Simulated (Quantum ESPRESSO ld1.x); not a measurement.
All-electron atom: Bk13+ in [Hg] 5f2 6p2. Method: non-relativistic Kohn-Sham, PBEsol, spin-unpolarised, spherical densities, point nucleus; relativity is left out, which matters for an element this heavy; computed with ld1.x of Quantum ESPRESSO 7.5.

Normalised radial functions P(r) = r R(r), r in bohr:

r	6s	6p
0.0009427	0.0396	0.0011
0.001487	0.0591	0.0027
0.002328	0.0849	0.0063
0.003673	0.1160	0.0146
0.005749	0.1434	0.0322
0.009071	0.1473	0.0678
0.01431	0.0917	0.1287
0.0224	-0.0470	0.2026
0.03534	-0.2141	0.2255
0.05532	-0.1889	0.0730
0.08727	0.1665	-0.2423
0.1366	0.3014	-0.2403
0.2155	-0.3014	0.3230
0.3373	-0.2459	0.2283
0.5322	0.6525	-0.6160
0.833	-0.1949	0.0701
1.314	-1.1050	1.0743
2.057	-0.3813	0.4641
3.246	-0.0165	0.0274
5.08	0.0000	0.0001

6s: eigenvalue -225.59 eV, 5 radial nodes at r = 0.0197, 0.0727, 0.177, 0.378, 0.787 bohr, <r> = 1.30 bohr, 90 % of the charge inside 1.79 bohr. 6p: eigenvalue -203.64 eV, 4 radial nodes at r = 0.0619, 0.170, 0.379, 0.815 bohr, <r> = 1.37 bohr, 90 % of the charge inside 1.89 bohr.

Run time: the calculation behind this took 0.89 s (wall time) on one thread (processor not recorded).
